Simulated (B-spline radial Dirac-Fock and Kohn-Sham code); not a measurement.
## Lr⁺: M5-N45N45 lines in intermediate coupling

System: Lr⁺, 1s2 2s2 2p6 3s2 3p6 3d10 4s2 4p6 4d10 4f14 5s2 5p6 5d10 5f13 6s2 6p6 7s2 7p1 (an excited configuration).

These are calculated numbers from a B-spline atomic structure program; the model is Dirac-Fock energy differences between relaxed states, corrected for Breit and QED terms. The two-hole levels come from diagonalising the Coulomb interaction among the jj configurations; intensities are independent-particle Coulomb rates. Kinetic energies are from the vacuum level. Electron correlation is not included. Open outer shells are spectators and are not coupled to the holes.

```
kinetic energy (eV)  J  leading jj holes (weight)  leading LS term (weight)  intensity (%)
             2411.6  0                N4N4 (1.00)                ³P0 (0.54)            0.2
             2425.5  2                N4N4 (1.00)                ³F2 (0.63)            0.5
             2497.8  4                N4N5 (1.00)                ¹G4 (0.84)           21.4
             2498.7  1                N4N5 (1.00)                ³P1 (1.00)            6.4
             2501.1  2                N4N5 (1.00)                ³P2 (0.51)           10.0
             2506.6  3                N4N5 (1.00)                ³F3 (1.00)           10.4
             2566.6  0                N5N5 (1.00)                ¹S0 (0.54)            5.6
             2578.4  2                N5N5 (1.00)                ¹D2 (0.48)           18.8
             2583.3  4                N5N5 (1.00)                ³F4 (0.84)           26.7
```

The strongest line, by its leading LS label ³F4, lies at 2583.3 eV. The mean weight of the leading component is 1.00 in jj and 0.71 in LS coupling, so jj labels describe these levels better.
